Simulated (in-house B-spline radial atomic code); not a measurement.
The outermost shell (largest non-relativistic mean radius) with and without relativity; Dirac values are averaged over j. Computed with a radial B-spline atomic code at the basis-set limit: non-relativistic Hartree-Fock and Dirac-Hartree-Fock, averages of the configuration (point nuclei without relativity, finite nuclei with it).

For ions that NIST doesn't list, the configuration is carried over from the isoelectronic series.

| ion | configuration | outermost shell | radius non-relativistic (bohr) | radius Dirac (bohr) | radius change (%) | level non-relativistic (eV) | level Dirac (eV) | spin-orbit splitting (eV) |
| --- | --- | --- | --- | --- | --- | --- | --- | --- |
| Ar+ | [Ne] 3s2 3p5 | 3p | 1.5585 | 1.5574 | -0.064762 | -28.445 | -28.432 | 0.21573 |
| Co+ | [Ar] 3d8 | ? | ? | ? | ? | ? | ? | ? |
| Ni+ | [Ar] 3d9 | 3d | 1.0329 | 1.0384 | 0.53507 | -20.933 | -20.752 | 0.28089 |
| Cu+ | [Ar] 3d10 | 3d | 0.97763 | 0.98284 | 0.53254 | -22.045 | -21.846 | 0.36019 |
| Ga+ | [Ar] 3d10 4s2 | 4s | 2.3455 | 2.3104 | -1.4967 | -18.723 | -19.038 | - |
| Sr+ | [Kr] 5s1 | ? | ? | ? | ? | ? | ? | ? |
| Zr+ | [Kr] 4d2 5s1 | 5s | 3.668 | 3.5887 | -2.164 | -11.737 | -12.033 | - |
| Nb+ | [Kr] 4d4 | ? | ? | ? | ? | ? | ? | ? |
| Rh+ | [Kr] 4d8 | 4d | 1.5075 | 1.5228 | 1.013 | -19.570 | -19.215 | 0.44504 |
| Xe+ | [Kr] 4d10 5s2 5p5 | 5p | 2.2217 | 2.1975 | -1.089 | -21.395 | -21.484 | 1.5081 |
| Hf+ | [Xe] 4f14 5d1 6s2 | 6s | 3.5096 | 3.263 | -7.027 | -12.526 | -13.573 | - |
| W+ | [Xe] 4f14 5d4 6s1 | 6s | 3.434 | 3.1101 | -9.4314 | -12.678 | -14.31 | - |
| Po+ | [Xe] 4f14 5d10 6s2 6p3 | 6p | 2.7169 | 2.6278 | -3.2804 | -16.544 | -16.853 | 2.9778 |
| Mc+ | [Rn] 5f14 6d10 7s2 7p2 | 7p | 3.1891 | 2.9603 | -7.1752 | -13.797 | -14.864 | 6.7978 |

Task: Fill in the row of Co+.

Result: outermost shell: 3d; radius non-relativistic (bohr): 1.096; radius Dirac (bohr): 1.1019; radius change (%): 0.53996; level non-relativistic (eV): -19.794; level Dirac (eV): -19.63; spin-orbit splitting (eV): 0.21495.

Task: Fill in the row of Sr+.

Result: outermost shell: 5s; radius non-relativistic (bohr): 4.1152; radius Dirac (bohr): 4.0538; radius change (%): -1.4926; level non-relativistic (eV): -10.310; level Dirac (eV): -10.466.

Task: Fill in the row of Nb+.

Result: outermost shell: 4d; radius non-relativistic (bohr): 2.0079; radius Dirac (bohr): 2.0354; radius change (%): 1.3711; level non-relativistic (eV): -13.749; level Dirac (eV): -13.502; spin-orbit splitting (eV): 0.14774.

Timing: 28 timed runs behind this needed 0.04 to 3.2 s of wall time each (median 0.61 s), on one thread (processor not recorded).
